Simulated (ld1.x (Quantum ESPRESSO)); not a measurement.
# What the settings do to the TM potential of Np

Base potential:

```json
{
 "Element": "Np",
 "Generator": "ld1.x (Quantum ESPRESSO) 7.5",
 "Type": "norm-conserving Troullier–Martins (Kleinman–Bylander form)",
 "Functional": "Wu–Cohen",
 "Relativity": "scalar-relativistic",
 "Frozen core": "[Xe] 4f14 5d10",
 "Valence charge": "15",
 "Reference configuration": "5f4 6s2 6p6 6d1 7s1.5 7p0.5",
 "Partial waves": "6p (bound): rc 2.10 bohr; 6d (bound): rc 3.35 bohr; 5f (bound): rc 1.60 bohr; 6s (bound): rc 2.00 bohr",
 "Local potential": "the s channel",
 "Core correction": "none"
}
```

Occupied shells without a wave of their own: 7p, 7s. They enter only through the test configuration that unscreens the potential.

Cutoffs, loose and tight: the cutoffs (Ry, on a coarse ladder) from which the occupation-weighted sum of valence levels, in a spherical-Bessel basis at the reference potential, stays within 10 and 1 mRy of its value at 400 Ry. They do not see the model core or the augmentation charge, which bear on the density cutoff. Test errors are all-electron minus pseudo excitation energies from the reference, over the configurations 5f4 6s2 6p6 6d1 7s2 7p0; 5f4 6s2 6p6 6d1 7s1 7p0; 5f4 6s2 6p6 6d1 7s0 7p0; 5f4 6s2 6p6 6d1 7s1.5 7p0; 5f4 6s2 6p6 6d0 7s2 7p1; 5f4 6s2 6p6 6d2 7s1 7p0; 5f3 6s2 6p6 6d2 7s1 7p0. A dash means not determined; rows that change the core or the reference have their own tests.

| change | outcome | cutoff, loose | cutoff, tight | bound ghosts | largest test error (meV) |
| --- | --- | --- | --- | --- | --- |
| base | generated, misses its reference levels by 0.57 eV | 100 Ry | 120 Ry | none | -1402 |
| wave 6s (bound): rc 2.00 bohr becomes 6s (bound): rc 1.30 bohr | generated | 100 Ry | 160 Ry | none | -277 |
| wave 6s (bound): rc 2.00 bohr becomes 6s (bound): rc 1.52 bohr | generated | 100 Ry | 120 Ry | none | -203 |
| wave 6s (bound): rc 2.00 bohr becomes 6s (bound): rc 2.12 bohr | failed: the pseudo-atom did not reach self-consistency | – | – | – | – |
| wave 6s (bound): rc 2.00 bohr becomes 6s (bound): rc 2.36 bohr | failed: run_pseudo: Errors in PS-KS equation | – | – | – | – |
| wave 6s (bound): rc 2.00 bohr becomes 6s (bound): rc 2.60 bohr | failed: the pseudo-atom did not reach self-consistency | – | – | – | – |
| wave 6s (bound): rc 2.00 bohr becomes 6s (bound): rc 2.80 bohr | failed: run_pseudo: Errors in PS-KS equation | – | – | – | – |
| wave 6s (bound): rc 2.00 bohr becomes 6s (bound): rc 3.04 bohr | failed: the pseudo-atom did not reach self-consistency | – | – | – | – |

Task: What comes out with this change to the base: wave 6s (bound): rc 2.00 bohr becomes 6s (bound): rc 1.70 bohr?

Result: outcome: generated, misses its reference levels by 0.16 eV; cutoff, loose: 100 Ry; cutoff, tight: 120 Ry; bound ghosts: none; largest test error (meV): -405.

Reading the sweep of the s radius (base included, trends over the rows without a ghost): The loose cutoff stays near 100 Ry. The median size of the test errors (rows with all tests solved) is not monotonic: lowest 50.5 meV at 1.52 bohr, highest 345.1 meV at 2 bohr. The generation fails at 2.12, 2.36, 2.6, 2.8, 3.04 bohr.

Time and hardware: 9 timed runs behind this (5 unconverged or failed) lasted 0.72 to 3.1 s of wall time each (median 2.1 s), on one thread (processor not recorded).
